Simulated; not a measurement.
Results of a calculation; reference values are marked as such.
Exchange energies: the exact (Fock) value of the Kohn-Sham orbitals and density-functional approximations, as 100 (|E| - |E exact|)/|E exact|, negative where the magnitude is too small. Species: Ga+ [Ar] 3d10 4s2; Ga2+ [Ar] 3d10 4s1; Tb4+ [Xe] 4f7. Level of theory: non-relativistic Kohn-Sham, r2SCAN, spin-polarised, spherical densities, point nucleus; meta-GGA in the generalised Kohn-Sham scheme (a radial shooting solver on a logarithmic mesh with Libxc functionals). Every spin shell is full or empty, so the densities are truly spherical. Functionals are evaluated on that one density, not self-consistently.

| functional | Ga+ | Ga2+ | Tb4+ |
|---|---|---|---|
| exact (hartree) | -73.2270 | -73.0498 | -241.446 |
| LDA | -5.66 | -5.73 | -4.22 |
| PBE | -0.16 | -0.23 | -0.32 |
| PW91 | +0.27 | +0.20 | +0.09 |
| PW86 | +0.40 | +0.32 | -0.23 |
| OPTX | +0.97 | +0.94 | +1.65 |
| B86b | +0.34 | +0.27 | +0.07 |
| EV93 | +0.42 | +0.37 | -0.36 |
| revTPSS | -0.53 | -0.58 | -0.86 |
| SCAN | +0.41 | +0.37 | +0.16 |
| MS2 | -0.16 | -0.22 | -0.58 |

Run times: 3 timed runs behind this took 0.16 to 0.22 s of wall time each, on one thread (processor not recorded).
